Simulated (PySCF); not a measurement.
## Po⁵⁹⁺: ionisation energy

Po⁵⁹⁺ [Ar] 3d7 (4F) → Po⁶⁰⁺ [Ar] 3d6 (5D), as a difference of total energies. Computed with PySCF 2.14 in an even-tempered Gaussian basis (17 s from 16 bohr⁻², ratio 2.5; 13 p from 20 bohr⁻², ratio 2.5; 7 d from 20 bohr⁻², ratio 2.5; 4 f from 81 bohr⁻², ratio 2.7; 3 g from 120 bohr⁻², ratio 2.7), with the spin-free X2C one-electron Hamiltonian (Gaussian nucleus). Correlated levels: outer shells: [Ne] frozen; virtual orbitals above 40 to 60 times the deepest correlated orbital energy dropped. The calculations carry no spin-orbit coupling.

```
                method  ionisation energy (eV)
                   UHF                  6290.8
    MP2 (outer shells)                  6292.0
SCS-MP2 (outer shells)                  6292.2
   CCSD (outer shells)                  6291.9
CCSD(T) (outer shells)                  6291.9
```

Spin-orbit coupling is strong in these open shells (close to jj coupling). The scalar numbers leave it out and a first-order estimate fails, so it can dominate the gap to the real levels.

Breit and QED terms and the two-electron picture change are absent.

For comparison: 6248 ± 7 eV (theoretical estimate listed by NIST; NIST Atomic Spectra Database, ionization energies).
